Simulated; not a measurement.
Worked example: the barrier

An elementary step of CH$_{6}$F$_{2}$OSi, singlet (CH₄F₂OSi ([CH3][O][SiH]([F])[F]) + H₂ → SiH₂F₂ ([F][SiH2][F]) + CH₄O ([CH3][OH]); bonds formed: Si1–H8, O2–H7; bonds broken: Si1–O2, H7–H8). “Start” is the structure reached by relaxing down from the saddle towards the reactants; PBE0-D4/def2-TZVP structures. The saddle:

| atom | x (Å) | y (Å) | z (Å) |
| --- | --- | --- | --- |
| Si1 | 0.2630 | 0.2935 | 1.2618 |
| O2 | 0.4181 | -0.0377 | -0.4850 |
| C3 | -0.5654 | -0.0823 | -1.5234 |
| F4 | -0.9159 | 1.3744 | 0.9965 |
| F5 | -0.5866 | -0.7926 | 2.0644 |
| H6 | 1.1831 | 1.1605 | 2.0198 |
| H7 | 1.1129 | -0.7937 | -0.0456 |
| H8 | 1.5064 | -0.8685 | 1.0356 |
| H9 | -0.0543 | -0.0024 | -2.4816 |
| H10 | -1.1277 | -1.0151 | -1.4665 |
| H11 | -1.2336 | 0.7639 | -1.3762 |

Program: an electronic-structure code. Basis: def2-TZVPP and def2-QZVPP. Cores are frozen in the correlated methods.

Energies in eV:

| quantity | saddle | start |
| --- | --- | --- |
| Hartree–Fock, triple zeta (X = 3) | -16442.22888 | -16445.12187 |
| Hartree–Fock, quadruple zeta (X = 4) | -16442.91255 | -16445.82546 |
| MP2 correlation, X = 3 | -29.29358 | -28.72807 |
| MP2 correlation, X = 4 | -31.77844 | -31.19381 |
| CCSD(T) correlation, X = 3 | -31.00752 | -30.44073 |

(1) Work out the barrier at the basis limit: extrapolate Hartree–Fock as E(X) = E∞ + A exp(−7.88 √X) and the MP2 correlation as E(X) = E∞ + B X^−2.97 (the exponents that Neese and Valeev fitted for def2-TZVPP and QZVPP), then add CCSD(T) − MP2 in triple zeta.

T1 diagnostic: at most 0.012.

## Answers

(1) Each step is linear, so take the differences first (saddle − start): Hartree–Fock 2.89299 (X = 3) and 2.91291 (X = 4); MP2 correlation -0.56551 and -0.58463; CCSD(T) correlation -0.56679.
Two points give E∞ = E(4) + w [E(4) − E(3)], with w = 1/(exp(7.88 (2 − √3)) − 1) = 0.1377 for Hartree–Fock and w = 1/((4/3)^2.97 − 1) = 0.7407 for the correlation.
Hartree–Fock: 2.91291 + 0.1377 × 0.01992 = 2.9157 eV.
MP2 correlation: -0.58463 + 0.7407 × (-0.01912) = -0.5988 eV.
CCSD(T) − MP2: -0.56679 − (-0.56551) = -0.0013 eV.
Sum: 2.9157 + (-0.5988) + (-0.0013) = 2.3156 eV, or 53.40 kcal/mol. Plain CCSD(T) in triple zeta gives 2.3262 eV, so the larger basis shifts the result by -0.0106 eV.

Labels in which every atom is bracketed show which atoms are joined, not bond orders.

For scale, one of the runs: CCSD(T)/def2-TZVPP, 250 basis functions, launched by `dft run in.yaml --threads 8 --pin off --events-out ev --progress --plain --max-ram 19148MiB`. The run took 110 s on 8 CPU threads of an Arm Neoverse V1 (shared host), with 5.7 GiB of host memory at its peak.
